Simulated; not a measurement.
Reactions of `[F][GeH2][InH2]`.

Program: an electronic-structure code. Geometries: PBE0-D4/def2-TZVP. ΔE: electronic, gas phase. CCSD(T)/CBS adds triple-zeta CCSD(T) − MP2 to the extrapolated MP2 energy (def2 sets, frozen cores). This one scheme is used for every species. DFT in def2-TZVPP. def2 core potentials past Kr. For Ge, In outer-core shells are correlated without core-valence functions, which leaves a few kJ/mol of doubt a bond. Scalar relativity is left out up to krypton. Each species was taken in one conformer, which may not be the lowest.

```
                                                            reaction  LDA (SPW92) (kJ/mol)  CCSD(T)/def2-SVP (kJ/mol)
             `[F][GeH2][InH2]` + `C=N` → `C=[N][InH2]` + `[F][GeH3]`                    58                         51
`[F][GeH2][InH2]` + `[NH2][GeH3]` → `[F][GeH2][NH][GeH3]` + `[InH3]`                    20                         -1
                `[F][GeH2][InH2]` + HCl → `[F][GeH2][Cl]` + `[InH3]`                   -22                        -33
                `[F][GeH2][InH2]` + H₂S → `[SH][InH2]` + `[F][GeH3]`                   -51                        -58
           `[F][GeH2][InH2]` + ethanol → `CC[O][InH2]` + `[F][GeH3]`                    17                          3
```

Q: Give the CCSD(T)/CBS values in the same order. (An estimate is asked.)

A: Computed: 50, 13, -25, -56, 8 kJ/mol.

Largest T1 diagnostic: 0.016, for `CC[O][InH2]`.

Wall times of runs on species here (2 to 11 atoms): CCSD(T)/def2-SVP single point (13 runs), 0.1 to 11 s each on 2 threads, plus one NVIDIA H100 GPU for one of the runs; PBE0-D4/def2-TZVP vibrational analysis (13 runs), 1.5 s to 5.3 min each on 2 threads, plus one NVIDIA H100 GPU for one of the runs. They ran on various AMD EPYC and Arm Neoverse processors (where recorded). Some hosts and some GPUs were shared, and the program was a development build.
